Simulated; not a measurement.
Results of a calculation; reference values are marked as such.
Species: Bk+. Configuration: [Rn] 5f9 7s1 (the NIST ground configuration).

Level of theory: scalar-relativistic Kohn-Sham, PBE, spin-polarised, spherical densities, point nucleus; open shells are filled with parallel spins first (spin-orbit coupling, left out, can overturn this in heavy ions) (a radial shooting solver on a logarithmic mesh with Libxc functionals).

Energy parts (hartree):
total: -32077.3481
kinetic: 38747.4648
electron-nucleus: -82127.0541
Hartree: 11822.4587
exchange-correlation: -520.2175

Orbitals (lengths in bohr, moments of r in powers of bohr; r(90%) holds 90 % of the orbital's charge):
orbital	occ.	eigenvalue (hartree)	r(90%)
1s up	1	-4864.813	0.0234
1s down	1	-4864.813	0.0234
2s up	1	-928.6353	0.0827
2s down	1	-928.6346	0.0826
2p up	3	-755.0165	0.0819
2p down	3	-755.0157	0.0819
3s up	1	-238.5500	0.200
3s down	1	-238.5281	0.200
3p up	3	-191.0069	0.212
3p down	3	-190.9837	0.212
3d up	5	-153.3877	0.200
3d down	5	-153.3695	0.200
4s up	1	-62.78287	0.419
4s down	1	-62.76876	0.419
4p up	3	-47.30393	0.460
4p down	3	-47.29230	0.460
4d up	5	-32.98899	0.487
4d down	5	-32.97601	0.487
4f up	7	-18.24159	0.495
4f down	7	-18.22068	0.495
5s up	1	-14.43262	0.847
5s down	1	-14.36507	0.845
5p up	3	-9.54199	0.966
5p down	3	-9.45405	0.964
5d up	5	-4.73811	1.15
5d down	5	-4.63289	1.15
5f up	7	-0.41096	1.99
5f down	2	-0.30710	2.08
6s up	1	-2.28107	1.88
6s down	1	-2.18122	1.90
6p up	3	-1.14238	2.43
6p down	3	-1.06639	2.46
7s up	1	-0.35522	5.19
7s down	0	-0.31262	5.22

The highest occupied level is 5f down at -8.357 eV. The configuration is held as typed, so some empty levels lie below it. Spin moment in Bohr magnetons: 6. Summed over all electrons, <r^2> = 69.92 bohr^2, which gives a Langevin (diamagnetic) susceptibility term of -55.4 x 10^-6 cm^3/mol. The density falls to 0.001 e/bohr^3 at r = 4.43 bohr.

Cost: the calculation behind this needed 0.34 s of wall time on one thread (processor not recorded).
